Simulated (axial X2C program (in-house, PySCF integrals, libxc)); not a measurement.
**Spin–orbit effects down a group: molecules with Se, PBE0**

Computed with an axial X2C code built on PySCF integrals, spin-free (one-electron X2C) or two-component (2c: spin–orbit coupling with atomic mean-field Coulomb and Gaunt terms, which also bring small scalar terms), in Dyall basis sets with cores contracted in-house; open shells are unrestricted.

Basis sets: At dyall-cv3z, Br dyall-cv3z, Cl dyall-av3z, I dyall-cv3z, Se dyall-cv3z.

```json
{"molecule": "SeCl", "spin-free state": "M_S = 1/2, Λ = 1", "Re (Å)": "2.123", "ωe (cm⁻¹)": "455.8", "De (eV)": "2.77", "2c state": "Ω = 3/2", "Re 2c (Å)": "2.126", "ωe 2c (cm⁻¹)": "452.9", "De 2c (eV)": "2.83"}
{"molecule": "SeBr", "spin-free state": "M_S = 1/2, Λ = 1", "Re (Å)": "2.260", "ωe (cm⁻¹)": "335.0", "De (eV)": "2.51", "2c state": "Ω = 3/2", "Re 2c (Å)": "2.262", "ωe 2c (cm⁻¹)": "333.7", "De 2c (eV)": "2.48"}
{"molecule": "SeI", "spin-free state": "M_S = 1/2, Λ = 1", "Re (Å)": "2.440", "ωe (cm⁻¹)": "280.6", "De (eV)": "2.29", "2c state": "Ω = 3/2", "Re 2c (Å)": "2.441", "ωe 2c (cm⁻¹)": "279.1", "De 2c (eV)": "2.16"}
{"molecule": "AtSe", "spin-free state": "M_S = 1/2, Λ = 1", "Re (Å)": "2.527", "ωe (cm⁻¹)": "248.5", "De (eV)": "2.14", "2c state": "Ω = 3/2", "Re 2c (Å)": "2.547", "ωe 2c (cm⁻¹)": "236.0", "De 2c (eV)": "1.81"}
```

(1) Work out the shifts from the spin-free to the two-component result.

Each entry is the lowest single determinant of a limited PBE0 search at one distance. De goes to single-determinant-based atoms at the same level (for ions the charge split of lowest energy) and is withheld (n/a) where an atom does not fit its ground term or J level. Main or longest-lived isotopes. Some light 2c atoms are not at their ground J level, so De misses part of their lowering (0.04 eV or less). The functionals have no current term, which raises determinants with orbital currents.

## Answers

(1) 

```json
{"molecule": "SeCl", "2c state": "Ω = 3/2", "ΔRe (Å)": "0.003", "Δωe (cm⁻¹)": "-2.9", "ΔDe (eV)": "0.06"}
{"molecule": "SeBr", "2c state": "Ω = 3/2", "ΔRe (Å)": "0.002", "Δωe (cm⁻¹)": "-1.3", "ΔDe (eV)": "-0.03"}
{"molecule": "SeI", "2c state": "Ω = 3/2", "ΔRe (Å)": "0.001", "Δωe (cm⁻¹)": "-1.5", "ΔDe (eV)": "-0.13"}
{"molecule": "AtSe", "2c state": "Ω = 3/2", "ΔRe (Å)": "0.020", "Δωe (cm⁻¹)": "-12.5", "ΔDe (eV)": "-0.33"}
```

Shifts of one unit in the last digit are rounding.

Run times: 8 timed runs behind this (inputs of 2 atoms) took 3.7 to 13 s of wall time each (median 8.2 s), on one thread of various Arm Neoverse processors. The hosts were shared, so the times are rough.
